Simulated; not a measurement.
Results of a calculation; reference values are marked as such.
Initial-state core-level shifts of neutral thorium when its valence configuration changes from [Rn] 6d2 7s2. Level of theory: Dirac Kohn-Sham, LDA (Slater exchange, Perdew-Wang correlation), spin-unpolarised, spherical densities, point nucleus; open shells fill j = l - 1/2 first (a radial shooting solver on a logarithmic mesh with Libxc functionals). Shifts are changes of the shell-averaged eigenvalues in eV (positive: less bound).

\begin{tabular}{lrrrr}
valence & 4s & 4d & 5d & 6s \\ \hline
5f0.5 6d1.5 7s2 & +2.295 & +2.287 & +2.052 & +1.304 \\
6d2 7s1 7p1 & -0.982 & -0.982 & -0.973 & -0.958 \\
5f1 6d1 7s2 & +4.368 & +4.354 & +3.932 & +2.529 \\
6d2.5 7s1.5 & +0.603 & +0.603 & +0.600 & +0.578 \\
6d2 7p2 & -1.900 & -1.899 & -1.881 & -1.850 \\
6d3 7s1 & +1.156 & +1.156 & +1.152 & +1.115 \\
5f1 6d2 7s1 & +5.233 & +5.221 & +4.817 & +3.433 \\
6d1.5 7s2 7p0.5 & -1.154 & -1.154 & -1.143 & -1.107 \\
\end{tabular}

Cost: 9 timed runs behind this took 0.19 to 0.23 s of wall time each (median 0.21 s), on one thread of Arm Neoverse V2. The hosts were shared with other jobs.
